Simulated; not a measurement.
Molecule: 1-iodocyclopenta-1,3-diene, C5H5I, charge 0, multiplicity 1. 
Geometry from a B3LYP-D3(BJ)/def2-TZVP optimisation:
```xyz
11

I      1.3205     0.1347     0.0800
C     -0.7513    -0.0123    -0.0640
C     -1.6083     0.9583    -0.4204
C     -2.9665     0.4098    -0.3848
C     -2.9260    -0.8799    -0.0100
C     -1.4988    -1.2801     0.2336
H     -1.3539     1.9721    -0.6893
H     -3.8535     0.9773    -0.6279
H     -3.7653    -1.5484     0.1069
H     -1.1788    -2.1002    -0.4174
H     -1.3298    -1.6169     1.2616
```

Computed values are from the program. Valence correlation only, unless marked. Open shells are spin-unrestricted. No spin-orbit coupling. The frozen core is the preceding noble-gas configuration, with the filled d and f shells of earlier blocks. In def2 rows, elements after Kr have scalar-relativistic effective core potentials. CBS marks a two-point X^-3 extrapolation of the correlation energy; Hartree-Fock from the larger set. The bracket is a focal-point correction in the basis named.

The Hartree-Fock reference is unstable (checked in the largest basis), which strains HF and MP2. 

What is the total energy at CCSD(T)/CBS(def2-TZVPPD,def2-QZVPPD)?

-490.0794 Eh.

What is the atomisation energy De at CCSD(T)/CBS(def2-TZVPPD,def2-QZVPPD)?

4738.9 kJ/mol.

What is the T1 diagnostic at CCSD/def2-QZVPPD?

0.012.

What is the vertical ionisation energy (to the doublet) at RI-MP2/CBS(def2-TZVPPD,def2-QZVPPD)+[CCSD(T)-MP2]/def2-TZVPPD?

8.49 eV.

What is the dipole moment at CCSD(T)/def2-SVPD?

1.34 D.
